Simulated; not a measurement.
Consider the formal loss of a carbene: `[CH3][GeH]([F])[GeH3]` → `[CH2]` (triplet) + `[F][GeH2][GeH3]`.

Computed with an electronic-structure code on PBE0-D4/def2-TZVP structures; ΔE is electronic, products minus reactants. CCSD(T)/CBS is the MP2 limit (def2-TZVPP, def2-QZVPP) plus CCSD(T) − MP2 in def2-TZVPP, frozen cores. This one scheme is used for every species. Functionals use def2-TZVPP. Triplets are unrestricted, without spin–orbit coupling. For Ge outer-core shells are correlated without core-valence functions, which leaves a few kJ/mol of doubt a bond. Scalar relativity is left out up to krypton.

Problem. Is it downhill or uphill in electronic energy at CCSD(T)/CBS, and by how much? (An estimate is asked.)

Solution. Computed: Uphill: ΔE = +4.96 eV.

Problem. What do these levels give: PBE-D4, r2SCAN-D4, PBE0-D4, ωB97M-V, B2PLYP, PBE0, MP2/def2-TZVPP, SCS-MP2/def2-TZVPP, CCSD/def2-TZVPP, HF/CBS(def2), MP2/CBS(def2), CCSD/CBS(def2)? (An estimate is asked.)

Solution. Computed: PBE-D4 4.98, r2SCAN-D4 4.70, PBE0-D4 4.90, ωB97M-V 4.95, B2PLYP 4.83, PBE0 4.84, MP2/def2-TZVPP 5.00, SCS-MP2/def2-TZVPP 4.97, CCSD/def2-TZVPP 4.72, HF/CBS(def2) 3.34, MP2/CBS(def2) 5.12, CCSD/CBS(def2) 4.84 eV.

Largest T1 diagnostic among the species: 0.012.

The D4 term adds +0.11 eV with B3LYP and +0.06 eV with PBE0; it sums over pairs of atoms, weighted by their polarisabilities, and B3LYP, whose exchange is more repulsive, gets the larger term. In def2-TZVPP, CCSD(T) changes the Hartree–Fock value by +1.48 eV (the triples alone add +0.12 eV) and MP2 changes it by +1.64 eV.

B3LYP here is the variant with VWN-RPA as its local correlation; programs differ in this.

Wall times of runs on species here (3 to 11 atoms): PBE-D4/def2-TZVPP single point (3 runs), 0.5 to 3.8 s each on 2 to 4 threads; B97M-V/def2-TZVPP single point (2 runs), 1.1 to 5 s each on 2 to 4 threads; PBE0-D4/def2-TZVP relaxation (3 runs), 2.4 to 10 s each on 2 to 4 threads, plus one NVIDIA H100 GPU for one of the runs; PBE0-D4/def2-TZVP vibrational analysis (2 runs), 1.9 to 56 s each on 2 to 4 threads. They ran on AMD EPYC 7R13 or Arm Neoverse V2. The hosts and some GPUs were shared with other jobs. The program was a development build.
